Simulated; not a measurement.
Geometry (Å) of neutral I₂, held at the bond length of the I₂⁻ anion and so stretched well past its own equilibrium; basis def2-SVPD:
```xyz
2

I      0.00000     0.00000    -1.66521
I      0.00000     0.00000     1.66521
```

Output of a run of the program:

```
Functional definition: HF
integrals: 0.06 GiB planned
884 factors; integrals over basis functions are off by at most 1.4e-4 eV
mean field: 0.26 GiB planned
mean field evaluation 1: about -16143.6201 eV, gradient 5.4e0 eV
mean field evaluation 2: about -16143.6535 eV, gradient 5.6e0 eV
mean field evaluation 4: about -16143.8152 eV, gradient 7.1e-1 eV
mean field evaluation 8: about -16143.8187 eV, gradient 1.4e-3 eV
mean field evaluation 16: about -16143.8120 eV, gradient 1.0e0 eV
mean field evaluation 32: about -16140.8589 eV, gradient 4.4e0 eV
mean field -16143.81866955 eV, -593.2743934326 hartree, gradient 1.6e-6 eV, S^2 0.000000; 1 other end points of the search recorded, 0 dependent functions left out; unrestricted orbitals would lower it
determinant -16143.81866955 eV, -593.2743934326 hartree, with singles and doubles -16150.31903420 eV, -593.5132774273 hartree
determinant -16140.98893686 eV, -593.1704026743 hartree, with singles and doubles -16148.47840248 eV, -593.4456354593 hartree
determinant -16143.81866955 eV, -593.2743934326 hartree, with singles and doubles -16150.33093504 eV, -593.5137147753 hartree
18 core orbitals not correlated
reference -16143.81866955 eV, -593.2743934326 hartree; 7, 7 occupied and 45, 45 virtual orbitals, 884 factors
second order -5.80651952 eV of doubles, -0.00000000 eV of singles
coupled cluster: 0.13 GiB planned
cycle   1  -6.51239685 eV  change   -1.3e-4 eV  update   7.8e-4
cycle   2  -6.51249490 eV  change   -9.8e-5 eV  update   5.8e-4
cycle   3  -6.51246989 eV  change    2.5e-5 eV  update   3.1e-4
cycle   4  -6.51242923 eV  change    4.1e-5 eV  update   8.8e-5
cycle   5  -6.51249506 eV  change   -6.6e-5 eV  update   2.5e-5
cycle   6  -6.51252301 eV  change   -2.8e-5 eV  update   7.1e-6
cycle   7  -6.51251959 eV  change    3.4e-6 eV  update   2.1e-6
coupled cluster: 0.13 GiB planned
perturbative correction -0.27912837 eV, -0.0102577786 hartree
Total energy: -16150.61031751 eV, -593.5239818916 hartree
```

**Question.** Write an input that produces this run.

**Answer.** Several could match; the one computed here: 
Input:
```yaml
crystal:
  periodic: [false, false, false]
  atoms:
    - {symbol: I, position_ang: [-0.00000000, -0.00000000, -1.66521062]}
    - {symbol: I, position_ang: [0.00000000, 0.00000000, 1.66521062]}
basis:
  gaussian:
    orbitals: def2-SVPD
magnetization: {spin_polarized: false}
correlation: {method: ccsd_t, electrons: outside_noble_gas}
```
